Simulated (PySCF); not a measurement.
Rows and methods have been separated. Pair them.

2,3,3,3-tetrafluoropropene, C3H2F4.
Geometry (PBE0-D3(BJ)/def2-SVP, Å), atoms numbered from 1 in this order:
```
atom  x, y, z in Å
C1     1.1651    0.0561   -0.8394
C2     0.2780    0.4736    0.0512
F3     0.3445    1.6557    0.6487
C4    -0.9239   -0.3059    0.5182
F5    -2.0480    0.3563    0.2473
F6    -0.8786   -0.4990    1.8351
F7    -0.9853   -1.4935   -0.0780
H8     2.0055    0.6928   -1.1193
H9     1.0549   -0.9267   -1.2953
```

The closed-shell ground state was solved 5 times with PySCF (density fitting, gas phase), always in the pcSseg-2 basis (280 functions), with these functionals: BHandHLYP, BP86, CAM-B3LYP, LC-wPBE and wB97X-D.

| row | total energy (Eh) | HOMO (eV) | LUMO (eV) | dipole (D) |
| --- | --- | --- | --- | --- |
| P | -514.9494 | -9.97 | 0.30 | 2.21 |
| Q | -515.0892 | -7.32 | -1.89 | 1.92 |
| R | -514.8707 | -9.72 | 0.26 | 2.33 |
| S | -514.8016 | -11.34 | 1.53 | 2.17 |
| T | -514.9390 | -10.42 | 1.05 | 2.12 |

Q: Which functional belongs to which row?

A: P = CAM-B3LYP, Q = BP86, R = BHandHLYP, S = LC-wPBE, T = wB97X-D. By rising HOMO–LUMO gap: BP86 (GGA) 5.43 eV; BHandHLYP (global hybrid, 50 % exact exchange) 9.98 eV; CAM-B3LYP (range-separated hybrid) 10.27 eV; wB97X-D (range-separated hybrid) 11.47 eV; LC-wPBE (range-separated hybrid) 12.87 eV. Total energies of different functionals aren't bounds to one another; each is stationary for its own functional.

The pairwise dispersion term of wB97X-D wasn't added to the energies; at a given geometry it leaves orbitals and properties as they are.

Wall times with 9 atoms in the input: BHandHLYP/pcSseg-2 NMR shielding, 27 s; wB97X-D/pcSseg-2 NMR shielding, 34 s; BP86/pcSseg-2 NMR shielding, 34 s; CAM-B3LYP/pcSseg-2 NMR shielding, 35 s; LC-wPBE/pcSseg-2 NMR shielding, 42 s. They ran on one thread of Arm Neoverse V2. The times give a sense of scale, and aren't a controlled comparison. The hosts were shared with other jobs.
